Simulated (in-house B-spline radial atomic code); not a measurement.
**Es³⁺: [Ar] 3d10 4s2 (4p1/2)2 (4p3/2)3 4d10 4f14 5s2 5p6 5d10 5f11 6s2 6p6 (with a hole in an inner shell)**

Level of theory: Dirac-Kohn-Sham PBE, spherical fractional occupations, Fermi nucleus of rms radius 5.85048 fm; calculated with a B-spline radial code for spherical atoms.

Effective charges: Z_r = [3n² - l(l+1)]/(2<r>) from the radius, Z_e = n√(-2ε) from the energy, and Slater's rules. Values are occupation-weighted means over j. An effective charge above Z reflects the relativistic contraction of the inner shells.

```
shell  electrons   ε (eV)  <r> (bohr)     Z_r     Z_e  Slater
   1s          2  -138660      0.0122  122.91  100.95   98.70
   2s          2   -26699     0.05031  119.26   88.60   94.85
   2p          6   -22153     0.04773  104.76   80.70   94.85
   3s          2  -6936.2      0.1315  102.69   67.74   87.75
   3p          6  -5671.6      0.1362   91.76   61.25   87.75
   3d         10  -4460.8      0.1261   83.24   54.32   77.85
   4s          2  -1877.1      0.2833   84.70   46.98   71.60
   4p          5  -1480.3       0.303   75.90   41.72   71.60
   4d         10    -1009      0.3184   65.95   34.45   60.85
   4f         14  -589.72      0.3083   58.39   26.33   49.45
   5s          2  -454.66      0.5744   65.29   28.90   42.20
   5p          6   -316.7      0.6443   56.65   24.12   42.20
   5d         10  -165.19      0.7484   46.10   17.42   28.85
   6s          2  -87.032       1.257   42.96   15.18   12.90
   6p          6  -53.987       1.551   34.18   11.95   12.90
   5f         11  -35.161       1.062   29.65    8.04   18.50
```

The least bound orbital is 5f7/2 at -34.28 eV, while the most diffuse is 6p3/2 (<r> = 1.632 bohr against 1.075 bohr): energy order and size order differ. The part-filled 4p shell lies below the filled 6p shell in orbital energy.

For the 1s electron the small component carries 15.1 % of the norm, the zero-frequency Breit interaction raises the level by 662.9 eV, self-energy by 475.9 eV, and vacuum polarisation lowers it by 133.1 eV.

Time and hardware: the run behind this took 1.6 s (wall time) on one thread (processor not recorded).
